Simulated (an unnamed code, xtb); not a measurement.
**Relative energy of two structures of CH3ClSi2**

We compare I, `[SiH2]=C[Si]Cl`, a singlet, with II, a singlet given by its coordinates. Both are isolated molecules in the gas phase, relaxed with BLYP-D3(BJ)/def2-SVP; the shapes shown needn't be the lowest conformers.

I (Å):

```xyz
7

C     0.6422   -1.0819    1.3168
Cl   -2.4608   -0.7976    1.6497
Si   -0.5859   -0.9628    2.7255
Si    0.3724   -1.0591   -0.4027
H     1.6984   -1.1791    1.6357
H    -0.9704   -0.9341   -1.0288
H     1.4809   -1.1630   -1.4041
```

II (Å):

```xyz
7

C     0.6631   -0.4439   -0.2005
Cl   -1.4787   -0.1322    2.4115
Si   -0.0691   -1.1834    1.2667
Si   -0.2606   -1.4992   -1.2853
H     0.6929   -2.0422    2.2197
H     1.3783    0.3732   -0.3535
H    -0.8895   -2.2208    0.3721
```

Close contacts (Å): C1–Si3 1.80, C1–Si4 1.77, Cl2–Si3 2.10, Si3–Si4 2.58, C1–H6 1.10, Si3–H5 1.49, Si3–H7 1.60, Si4–H7 1.91.

Q: Estimate which is lower in electronic energy at CCSD(T)/def2-TZVP, and by roughly how much.

A: The CCSD(T)/def2-TZVP calculation puts structure II lower, by 12.0 kcal/mol.

The same difference at several levels:

```
               level              geometry  E(II) − E(I) (kcal/mol)  departure from the last row (kcal/mol)  job, with rough time for the two
BLYP-D3(BJ)/def2-SVP  BLYP-D3(BJ)/def2-SVP                      −5.6                                    +6.5                optimisation, 17 s
        HF/def2-TZVP  BLYP-D3(BJ)/def2-SVP                      −8.2                                    +3.8           part of the CCSD(T) run
       MP2/def2-TZVP  BLYP-D3(BJ)/def2-SVP                     −13.2                                    −1.2           part of the CCSD(T) run
   CCSD(T)/def2-TZVP  BLYP-D3(BJ)/def2-SVP                     −12.0                                                        single point, 44 s
```

The levels shown agree on the order. The largest departure from CCSD(T)/def2-TZVP is that of BLYP-D3(BJ)/def2-SVP, 6.5 kcal/mol. Levels run at GFN2-xTB geometries aren't shown.

With harmonic frequencies from BLYP-D3(BJ)/def2-SVP (ideal gas, rigid rotor, one conformer each, 298.15 K, 1 atm): the zero-point term adds +0.6 kcal/mol; ΔH is −11.9 and ΔG −10.5 kcal/mol.

The correlated steps freeze 16 core orbitals. Mirror images aren't counted in ΔG. Run with the unnamed code; the last row on 2 threads of Arm Neoverse V2 on a shared host.

Run times: on 2 threads of Arm Neoverse V2. The machines were shared, so the times are rough. The unnamed code was a development build.
